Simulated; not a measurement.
Reactions of CH6FNO2Si, SMILES `CO[Si](N)(O)F`.

Computed with an electronic-structure code on PBE0-D4/def2-TZVP structures; ΔE is electronic, products minus reactants. CCSD(T)/CBS is the MP2 limit (def2-TZVPP, def2-QZVPP) plus CCSD(T) − MP2 in def2-TZVPP, frozen cores. This one scheme is used for every species, atoms too. For atomizations the MP2-based limit and the directly extrapolated one differ by several kJ/mol either way, and by 10 to 25 for some Ge, Se and Sn compounds, so smaller differences from it don't rank the levels. DFT in def2-TZVPP. No spin–orbit coupling; open shells (•) take unrestricted orbitals. Spin–orbit coupling would lower the free atoms: a little for C, F, O, Si. Each species was taken in one conformer, which may not be the lowest.

| reaction | PBE-D4 (eV) | CCSD/CBS(def2) (eV) | r2SCAN-D4 (eV) | CCSD(T)/CBS(def2) (eV) |
| --- | --- | --- | --- | --- |
| `CO[Si](N)(O)F` + H₂O → `CO[Si](N)(O)O` + H–F | 0.45 | 0.48 | 0.48 | 0.46 |
| `CO[Si](N)(O)F` → `[OH]`• + `CO[Si](N)F`• | 5.90 | 6.13 | 5.88 | 6.21 |
| `CO[Si](N)(O)F` + H–F → `N[Si](O)(F)F` + CH₃OH | -0.40 | -0.41 | -0.45 | -0.39 |
| `CO[Si](N)(O)F` + NH₃ → `N[Si](N)(O)F` + CH₃OH | 0.42 | 0.46 | 0.47 | 0.47 |
| `CO[Si](N)(O)F` + SiH₄ → `CO[Si](N)(O)[SiH3]` + H–F | 1.53 | 1.84 | 1.81 | 1.78 |
| `CO[Si](N)(O)F` + CH₄ → `CO[Si](C)(O)F` + NH₃ | 0.62 | 0.70 | 0.69 | 0.69 |
| `CO[Si](N)(O)F` + `CCCO` → `CCCCO` + `N[Si](O)(O)F` | -0.54 | -0.60 | -0.56 | -0.60 |
| `CO[Si](N)(O)F` + H–F → `CO[Si](N)(F)F` + H₂O | -0.41 | -0.45 | -0.45 | -0.43 |
| `CO[Si](N)(O)F` → C• + F• + 6 H• + N• + 2 O• + Si• | 50.76 | 49.53 | 49.99 | 50.26 |
| `CO[Si](N)(O)F` + H₂ → `CO[SiH](N)F` + H₂O | 0.96 | 0.99 | 1.09 | 1.01 |

Largest T1 diagnostic: 0.013, for `CO[Si](N)F`•.

Wall times of runs on species here (2 to 15 atoms): PBE0-D4/def2-TZVPP single point (20 runs), 0.05 to 8 s each on 2 to 4 threads, plus one NVIDIA H100 GPU for 3 of the runs; PBE0-D4/def2-TZVP vibrational analysis (16 runs), 0.15 s to 3.7 min each on 2 to 4 threads. They ran on various AMD EPYC, Arm Neoverse and Intel Xeon processors (where recorded). Some hosts and some GPUs were shared, so the times are rough. The program was a development build.
